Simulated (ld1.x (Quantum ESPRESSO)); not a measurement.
## americium (Am): RRKJ pseudisation with PBE, non-relativistic reference atom.

Input for ld1.x (Quantum ESPRESSO) 7.5:

```
&input
   title='Am', zed=95., rel=0, dft='PBE', iswitch=3,
   config='[Rn] 5f7 6d0 7s2 7p0',
   nld=4, rlderiv=3.15, eminld=-5.0, emaxld=5.0, deld=0.02
 /
 &inputp
   pseudotype=2, tm=.false., lloc=1,
   nlcc=.false.,
   file_pseudopw='Am.UPF', file_wfcaegen='ae.wfc', file_wfcncgen='nc.wfc', file_beta='beta', file_chi='chi'
 /
4
6S  1  0   2.00   0.00  2.90  2.90  0.0
6D  3  2   0.00   0.00  2.85  2.85  0.0
5F  4  3   7.00   0.00  0.90  0.90  0.0
6P  2  1   6.00   0.00  1.95  1.95  0.0
 &test
   configts(1)='5f7 6s2 6p6 6d0 7s2 7p0'
 /
```

Command:

```bash
ld1.x < Am.in > Am.out
```

Output (shortened: banner, matrices, multipoles, cross overlaps and the repeated all-electron block are left out):

```
Program LD1 v.7.5
     --------------------------- All-electron run ----------------------------

     Am

     atomic number is 95.00
     dft =PBE   lsd =0 sic =0 latt =0  beta=0.20 tr2=1.0E-14
     Exchange-correlation= PBE
                           (   1   4   3   4   0   0   0)
     mesh =1293 r(mesh) =  99.09937 a.u. xmin = -7.00 dx = 0.01250
     1 Ry =  13.60569312 eV

     n l     nl                  e(Ry)          e(Ha)          e(eV)
     1 0     1S 1( 2.00)     -7892.3186     -3946.1593   -107380.4645
     2 0     2S 1( 2.00)     -1377.5083      -688.7542    -18741.9558
     2 1     2P 1( 6.00)     -1334.2169      -667.1085    -18152.9457
     3 0     3S 1( 2.00)      -350.5043      -175.2521     -4768.8537
     3 1     3P 1( 6.00)      -329.1817      -164.5908     -4478.7447
     4 0     4S 1( 2.00)       -89.6257       -44.8129     -1219.4201
     4 1     4P 1( 6.00)       -79.6701       -39.8350     -1083.9663
     3 2     3D 1(10.00)      -289.3476      -144.6738     -3936.7753
     5 0     5S 1( 2.00)       -19.3511        -9.6756      -263.2853
     5 1     5P 1( 6.00)       -15.4217        -7.7108      -209.8223
     4 2     4D 1(10.00)       -61.0787       -30.5394      -831.0184
     6 0     6S 1( 2.00)        -2.6317        -1.3158       -35.8059
     5 2     5D 1(10.00)        -8.5180        -4.2590      -115.8938
     4 3     4F 1(14.00)       -35.2303       -17.6152      -479.3327
     6 1     6P 1( 6.00)        -1.5727        -0.7863       -21.3975
     5 3     5F 1( 7.00)        -0.6816        -0.3408        -9.2740
     6 2     6D 1( 0.00)        -0.1934        -0.0967        -2.6311
     7 0     7S 1( 2.00)        -0.2380        -0.1190        -3.2377
     7 1     7P 1( 0.00)        -0.0990        -0.0495        -1.3473

     final scf error:  2.3E-15 reached in  42 iterations

     Etot =  -55400.140317 Ry,  -27700.070159 Ha, -753757.308127 eV

     Ekin =   55389.265875 Ry,   27694.632937 Ha,  753609.353801 eV
     Encl = -131446.286414 Ry,  -65723.143207 Ha,-1788417.835103 eV
     Eh   =   21574.786972 Ry,   10787.393486 Ha,  293539.930737 eV
     Exc  =    -917.906750 Ry,    -458.953375 Ha,  -12488.757562 eV

     normalization and overlap integrals

     s(1S/1S) =  1.000000  <r> =   0.0159  <r2> =    0.0003  r(max) =   0.0105
     s(2S/2S) =  1.000000  <r> =   0.0665  <r2> =    0.0052  r(max) =   0.0569
     s(2P/2P) =  1.000000  <r> =   0.0561  <r2> =    0.0038  r(max) =   0.0443
     s(3S/3S) =  1.000000  <r> =   0.1652  <r2> =    0.0311  r(max) =   0.1547
     s(3P/3P) =  1.000000  <r> =   0.1565  <r2> =    0.0283  r(max) =   0.1435
     s(4S/4S) =  1.000000  <r> =   0.3505  <r2> =    0.1381  r(max) =   0.3358
     s(4P/4P) =  1.000000  <r> =   0.3494  <r2> =    0.1381  r(max) =   0.3316
     s(3D/3D) =  1.000000  <r> =   0.1354  <r2> =    0.0213  r(max) =   0.1118
     s(5S/5S) =  1.000000  <r> =   0.7178  <r2> =    0.5749  r(max) =   0.6846
     s(5P/5P) =  1.000000  <r> =   0.7464  <r2> =    0.6245  r(max) =   0.7020
     s(4D/4D) =  1.000000  <r> =   0.3443  <r2> =    0.1360  r(max) =   0.3194
     s(6S/6S) =  1.000000  <r> =   1.6315  <r2> =    2.9753  r(max) =   1.4676
     s(5D/5D) =  1.000000  <r> =   0.8247  <r2> =    0.7715  r(max) =   0.7472
     s(4F/4F) =  1.000000  <r> =   0.3286  <r2> =    0.1256  r(max) =   0.2681
     s(6P/6P) =  1.000000  <r> =   1.8501  <r2> =    3.8598  r(max) =   1.6219
     s(5F/5F) =  1.000000  <r> =   1.2043  <r2> =    1.7773  r(max) =   0.9127
     s(6D/6D) =  1.000000  <r> =   3.2013  <r2> =   12.4710  r(max) =   2.2731
     s(7S/7S) =  1.000000  <r> =   4.7935  <r2> =   25.9294  r(max) =   4.1418
     s(7P/7P) =  1.000000  <r> =   6.2531  <r2> =   44.5421  r(max) =   5.2521

     ------------------------ End of All-electron run ------------------------

     --------------------- Generating NC pseudopotential ---------------------

      Generating local pot.: lloc=1, matching radius rcloc =   1.9500

      Wfc   6S  rcut= 2.919  Estimated cut-off energy=       16.17 Ry
      This function has    0 nodes for 0 < r <    2.919

      Wfc   6D  rcut= 2.847  Estimated cut-off energy=       28.63 Ry
      This function has    0 nodes for 0 < r <    2.847

      Wfc   5F  rcut= 0.901  Estimated cut-off energy=      358.10 Ry
      This function has    0 nodes for 0 < r <    0.901

     ------------------- End of pseudopotential generation -------------------

     Computing logarithmic derivative in   3.16576
     Message from routine compute phi:
     negative determinant

      ld=  -0.096627 f2ae -0.093953 faenor  0.495577

       Warning: n=3, l=1 expected 1 nodes, found 0
       Setting wfc to zero for this iteration
       (This warning will only be printed once per wavefunction)

     Computing logarithmic derivative in   3.16576
     Computing the partial wave expansion
     R is outside the sphere for l=    0 j= 0.00
       no projector for channel:   1
     R is outside the sphere for l=    2 j= 0.00
     R is outside the sphere for l=    3 j= 0.00

     ---------------------- Testing the pseudopotential ----------------------

     Am

     atomic number is 95.00   valence charge is 17.00
     dft =PBE   lsd =0 sic =0 latt =0  beta=0.20 tr2=1.0E-14
     mesh =1293 r(mesh) =  99.09937 xmin = -7.00 dx = 0.01250

     n l     nl             e AE (Ry)        e PS (Ry)    De AE-PS (Ry)
     4 3     5F   1( 7.00)       -0.68162       -0.68071       -0.00092
     1 0     6S   1( 2.00)       -2.63168       -2.63058       -0.00111
     2 1     6P   1( 6.00)       -1.57269       -1.57147       -0.00122
     3 2     6D   1( 0.00)       -0.19338       -0.19237       -0.00101
     2 0     7S   1( 2.00)       -0.23796       -0.31191        0.07394  !
     3 1     7P   1( 0.00)       -0.09902       -0.09902        0.00000

     eps = 6.8E-15  iter = 20

     Etot =  -55400.140317 Ry,  -27700.070159 Ha, -753757.308127 eV
     Etotps =  -171.073446 Ry,     -85.536723 Ha,   -2327.572803 eV

     Ekin =     124.026768 Ry,      62.013384 Ha,    1687.470142 eV
     Encl =    -335.539302 Ry,    -167.769651 Ha,   -4565.244772 eV
     Ehrt =     156.574697 Ry,      78.287349 Ha,    2130.307284 eV
     Ecxc =     -18.454718 Ry,      -9.227359 Ha,    -251.089229 eV
     Epseu=     -97.680891 Ry,     -48.840446 Ha,   -1329.016228 eV

     ---------------------- End of pseudopotential test ----------------------
```

Generation and configuration tests took about 5.5 s on one core of a shared server CPU.

Transferability test of the new file with ld1.x, input:

```
&input
   title='Am', zed=95., rel=0, dft='PBE', iswitch=2,
   config='[Rn] 5f7 6d0 7s2 7p0'
 /
 &test
   file_pseudo='Am.UPF', nconf=8,
   configts(1)='5f7 6s2 6p6 6d0 7s2 7p0',
   configts(2)='5f7 6s2 6p6 6d0 7s1 7p0',
   configts(3)='5f7 6s2 6p6 6d0 7s0 7p0',
   configts(4)='5f6 6s2 6p6 6d0 7s0 7p0',
   configts(5)='5f6 6s2 6p6 6d1 7s1 7p0',
   configts(6)='5f7 6s2 6p6 6d0 7s0 7p1',
   configts(7)='5f7 6s2 6p6 6d1 7s1 7p0',
   configts(8)='5f6 6s2 6p6 6d1 7s2 7p0'
 /
```

```bash
ld1.x < Am.test.in > Am.test.out
```

Pseudopotential blocks of its output, shortened (energy terms left out; the distinct warnings before each block abridged to one line each):

```
     BEWARE! Errors in PS-KS equations
     Warning: n=1, l=0 expected 0 nodes, found 1
     Warning: n=2, l=0 expected 1 nodes, found 2
     Warning: n=2, l=1 expected 0 nodes, found 1
     ---------------------- Testing the pseudopotential ----------------------

     n l     nl             e AE (Ry)        e PS (Ry)    De AE-PS (Ry)
     4 3     5F   1( 7.00)       -0.68162       -0.00015       -0.68147  !
     1 0     6S   1( 2.00)       -2.63168       -0.00663       -2.62506  !
     2 1     6P   1( 6.00)       -1.57269       -0.32824       -1.24445  !
     3 2     6D   1( 0.00)       -0.19338       -0.19338        0.00000
     2 0     7S   1( 2.00)       -0.23796       -0.02142       -0.21655  !
     3 1     7P   1( 0.00)       -0.09902       -0.09902        0.00000

     eps = 6.6E-15  iter =111

     Etot =  -55400.140322 Ry,  -27700.070161 Ha, -753757.308197 eV
     Etotps =    -2.026554 Ry,      -1.013277 Ha,     -27.572671 eV

     ---------------------- End of pseudopotential test ----------------------

          BEWARE! Errors in PS-KS equations
     ---------------------- Testing the pseudopotential ----------------------

     n l     nl             e AE (Ry)        e PS (Ry)    De AE-PS (Ry)
     4 3     5F   1( 7.00)       -1.09760       -1.91574        0.81813  !
     1 0     6S   1( 2.00)       -3.04729       -3.81364        0.76635  !
     2 1     6P   1( 6.00)       -1.98646       -2.70293        0.71647  !
     3 2     6D   1( 0.00)       -0.57515       -0.74770        0.17255  !
     2 0     7S   1( 1.00)       -0.55844       -0.55844        0.00000
     3 1     7P   1( 0.00)       -0.37895       -0.37895        0.00000

     eps = 8.1E-15  iter = 29

     Etot =  -55399.745388 Ry,  -27699.872694 Ha, -753751.934845 eV
     Etotps =  -170.122053 Ry,     -85.061026 Ha,   -2314.628445 eV
     dEtot_ae =       0.394934 Ry
     dEtot_ps =    -168.095499 Ry,   Delta E=     168.490433 Ry

     ---------------------- End of pseudopotential test ----------------------

          ---------------------- Testing the pseudopotential ----------------------

     n l     nl             e AE (Ry)        e PS (Ry)    De AE-PS (Ry)
     4 3     5F   1( 7.00)       -1.58512       -1.91574        0.33062  !
     1 0     6S   1( 2.00)       -3.53362       -3.81364        0.28002  !
     2 1     6P   1( 6.00)       -2.46844       -2.70293        0.23449  !
     3 2     6D   1( 0.00)       -1.01491       -1.18212        0.16721  !
     2 0     7S   1( 0.00)       -0.90773       -1.18004        0.27232  !
     3 1     7P   1( 0.00)       -0.67671       -0.67671        0.00000

     eps = 9.2E-15  iter = 16

     Etot =  -55399.010311 Ry,  -27699.505155 Ha, -753741.933603 eV
     Etotps =  -169.563611 Ry,     -84.781806 Ha,   -2307.030458 eV
     dEtot_ae =       1.130012 Ry
     dEtot_ps =    -167.537057 Ry,   Delta E=     168.667069 Ry

     ---------------------- End of pseudopotential test ----------------------

          ---------------------- Testing the pseudopotential ----------------------

     n l     nl             e AE (Ry)        e PS (Ry)    De AE-PS (Ry)
     4 3     5F   1( 6.00)       -2.67103       -3.02944        0.35841  !
     1 0     6S   1( 2.00)       -4.49696       -4.84298        0.34602  !
     2 1     6P   1( 6.00)       -3.38084       -3.63381        0.25296  !
     3 2     6D   1( 0.00)       -1.76800       -1.95949        0.19149  !
     2 0     7S   1( 0.00)       -1.46000       -1.46000        0.00000
     3 1     7P   1( 0.00)       -1.16714       -1.16714        0.00000

     eps = 5.5E-15  iter = 14

     Etot =  -55396.891286 Ry,  -27698.445643 Ha, -753713.102807 eV
     Etotps =  -167.098032 Ry,     -83.549016 Ha,   -2273.484548 eV
     dEtot_ae =       3.249036 Ry
     dEtot_ps =    -165.071478 Ry,   Delta E=     168.320515 Ry

     ---------------------- End of pseudopotential test ----------------------

          BEWARE! Errors in PS-KS equations
     ---------------------- Testing the pseudopotential ----------------------

     n l     nl             e AE (Ry)        e PS (Ry)    De AE-PS (Ry)
     4 3     5F   1( 6.00)       -1.42345       -2.24942        0.82597  !
     1 0     6S   1( 2.00)       -3.26560       -4.07567        0.81007  !
     2 1     6P   1( 6.00)       -2.17049       -2.88455        0.71406  !
     3 2     6D   1( 1.00)       -0.66869       -1.28733        0.61864  !
     2 0     7S   1( 1.00)       -0.59390       -0.59390        0.00000
     3 1     7P   1( 0.00)       -0.39994       -0.39994        0.00000

     eps = 5.7E-15  iter = 24

     Etot =  -55399.107779 Ry,  -27699.553890 Ha, -753743.259732 eV
     Etotps =  -169.310693 Ry,     -84.655347 Ha,   -2303.589336 eV
     dEtot_ae =       1.032543 Ry
     dEtot_ps =    -167.284139 Ry,   Delta E=     168.316683 Ry

     ---------------------- End of pseudopotential test ----------------------

          BEWARE! Errors in PS-KS equations
     ---------------------- Testing the pseudopotential ----------------------

     n l     nl             e AE (Ry)        e PS (Ry)    De AE-PS (Ry)
     4 3     5F   1( 7.00)       -1.16915       -1.91574        0.74659  !
     1 0     6S   1( 2.00)       -3.11899       -3.81364        0.69465  !
     2 1     6P   1( 6.00)       -2.05637       -2.70293        0.64656  !
     3 2     6D   1( 0.00)       -0.63034       -0.81945        0.18910  !
     2 0     7S   1( 0.00)       -0.59766       -0.59766        0.00000
     3 1     7P   1( 1.00)       -0.41764       -0.41764        0.00000

     eps = 5.8E-15  iter = 36

     Etot =  -55399.565508 Ry,  -27699.782754 Ha, -753749.487453 eV
     Etotps =  -169.981254 Ry,     -84.990627 Ha,   -2312.712779 eV
     dEtot_ae =       0.574814 Ry
     dEtot_ps =    -167.954700 Ry,   Delta E=     168.529514 Ry

     ---------------------- End of pseudopotential test ----------------------

          BEWARE! Errors in PS-KS equations
     ---------------------- Testing the pseudopotential ----------------------

     n l     nl             e AE (Ry)        e PS (Ry)    De AE-PS (Ry)
     4 3     5F   1( 7.00)       -0.55565       -0.16669       -0.38895  !
     1 0     6S   1( 2.00)       -2.50595       -0.89721       -1.60873  !
     2 1     6P   1( 6.00)       -1.45432       -0.54387       -0.91045  !
     3 2     6D   1( 1.00)       -0.11818       -0.01798       -0.10020  !
     2 0     7S   1( 1.00)       -0.19438       -0.19438        0.00000
     3 1     7P   1( 0.00)       -0.07332       -0.07332        0.00000

     eps = 4.4E-15  iter = 33

     Etot =  -55400.078837 Ry,  -27700.039418 Ha, -753756.471645 eV
     Etotps =    -6.436847 Ry,      -3.218423 Ha,     -87.577763 eV
     dEtot_ae =       0.061485 Ry
     dEtot_ps =      -4.410293 Ry,   Delta E=       4.471778 Ry

     ---------------------- End of pseudopotential test ----------------------

          BEWARE! Errors in PS-KS equations
     ---------------------- Testing the pseudopotential ----------------------

     n l     nl             e AE (Ry)        e PS (Ry)    De AE-PS (Ry)
     4 3     5F   1( 6.00)       -1.00265       -0.00000       -1.00265  !
     1 0     6S   1( 2.00)       -2.84534       -0.00007       -2.84527  !
     2 1     6P   1( 6.00)       -1.75119       -0.36611       -1.38508  !
     3 2     6D   1( 1.00)       -0.27190       -0.00000       -0.27190  !
     2 0     7S   1( 2.00)       -0.25939       -0.00700       -0.25239  !
     3 1     7P   1( 0.00)       -0.10510       -0.10510        0.00000

     eps = 8.2E-17  iter =144

     Etot =  -55399.531238 Ry,  -27699.765619 Ha, -753749.021178 eV
     Etotps =    -2.210805 Ry,      -1.105402 Ha,     -30.079528 eV
     dEtot_ae =       0.609085 Ry
     dEtot_ps =      -0.184251 Ry,   Delta E=       0.793335 Ry

     ---------------------- End of pseudopotential test ----------------------
```
